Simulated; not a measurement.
Calculated with an electronic-structure code (gas phase, PBE0-D4/def2-TZVP geometries, no zero-point term in ΔE). CBS: MP2 limit from def2 TZ/QZ plus the TZ coupled-cluster correction, frozen cores. Functionals use def2-TZVPP. B3LYP here is the variant with VWN-RPA as its local correlation; programs differ in this. Elements past krypton have def2 core potentials. For Sb, Se outer-core shells are correlated without core-valence functions, which leaves a few kJ/mol of doubt a bond. Scalar relativity is left out up to krypton. Each species was taken in one conformer, which may not be the lowest.

Reaction (ligand exchange at a B–C bond): `CB[CH2][SbH2]` + `OC=[Se]` → `CBOC=[Se]` + `[CH3][SbH2]`

Question: Is it downhill or uphill in electronic energy at CCSD(T)/CBS, and by how much? (Best estimate.)

Answer: The calculation gave: Downhill: ΔE = -85.4 kJ/mol.

Question: What do these levels give: PBE-D4, B3LYP-D4, ωB97X-V, B2PLYP, PBE, PBE0, B3LYP, HF/def2-TZVPP, MP2/def2-TZVPP, CCSD/def2-TZVPP, HF/def2-QZVPP, CCSD/CBS(def2)? (Estimate.)

Answer: the program gave: PBE-D4 -75.7, B3LYP-D4 -90.4, ωB97X-V -90.0, B2PLYP -91.3, PBE -77.4, PBE0 -80.7, B3LYP -93.1, HF/def2-TZVPP -109.1, MP2/def2-TZVPP -82.9, CCSD/def2-TZVPP -89.8, HF/def2-QZVPP -109.0, CCSD/CBS(def2) -88.0 kJ/mol.

Largest T1 diagnostic among the species: 0.017.

From PBE to PBE0 (25 % exact exchange), in def2-TZVPP and without D4, ΔE moves by −3.3 kJ/mol. In def2-TZVPP, CCSD(T) changes the Hartree–Fock value by +21.9 kJ/mol (the triples alone add +2.6 kJ/mol) and MP2 changes it by +26.2 kJ/mol.

Wall-clock times of runs on species here (5 to 12 atoms): PBE-D4/def2-TZVPP single point (4 runs), 1.3 to 2.8 s each; B3LYP-D4/def2-TZVPP single point (4 runs), 1.9 to 5.5 s each; PBE0-D4/def2-TZVP relaxation (4 runs), 7 to 46 s each; CCSD(T)/def2-TZVPP single point (4 runs), 18 s to 2.2 min each. They ran on 2 to 4 threads of various Arm Neoverse and Intel Xeon processors (where recorded). Some hosts were shared with other jobs. The program was a development build.
